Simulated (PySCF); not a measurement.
Extrapolating along a basis family

System: C3HCl2F (SMILES FC=C=C(Cl)Cl), singlet, geometry from GFN2-xTB. Level: PySCF with DF-HF/cc-pV(D+d)Z. Sums are taken with unrounded values, so a last digit can differ.

The PySCF input:
```python
from pyscf import gto, scf

mol = gto.Mole()
mol.atom = '''
    F    -2.94103472   -0.09637382    0.90442797
    C    -2.19314411   -0.00910624   -0.20343429
    C    -0.89474762    0.00307524   -0.17797747
    C     0.40240022    0.01341349   -0.12692653
    Cl    1.35037674   -1.42498642   -0.22089875
    Cl    1.31915227    1.47055915   -0.01389218
    H    -2.79973158    0.04833319   -1.09837613
'''
mol.basis = 'cc-pv(d+d)z'
mol.verbose = 4
mol.max_memory = 1800
mol.build()

mf = scf.RHF(mol)
mf = mf.density_fit(auxbasis='def2-universal-jkfit')
mf.kernel()
```

The same job in three bases:

| basis | X | SCF energy (Eh) |
|---|---|---|
| cc-pV(D+d)Z | 2 | -1132.548136 |
| cc-pV(T+d)Z | 3 | -1132.643843 |
| cc-pV(Q+d)Z | 4 | -1132.666668 |

Question: Estimate the basis-set limit of the SCF energy, taking an exponential approach to it in X.

Answer: For E(X) = E∞ + A exp(-bX) three points give E∞ = E3 - (E3 - E2)²/(E1 + E3 - 2 E2) = -1132.666668 - (-0.022825)²/(0.072883) = -1132.67382 Eh, so the largest basis still lies 7.1 mEh above this estimate. The second step gains 0.24 of the first. The exponential form is used since Hartree-Fock energies converge roughly exponentially with X; three points fix its parameters but can't test it. These limits are estimates from the fitted forms, not computed values.
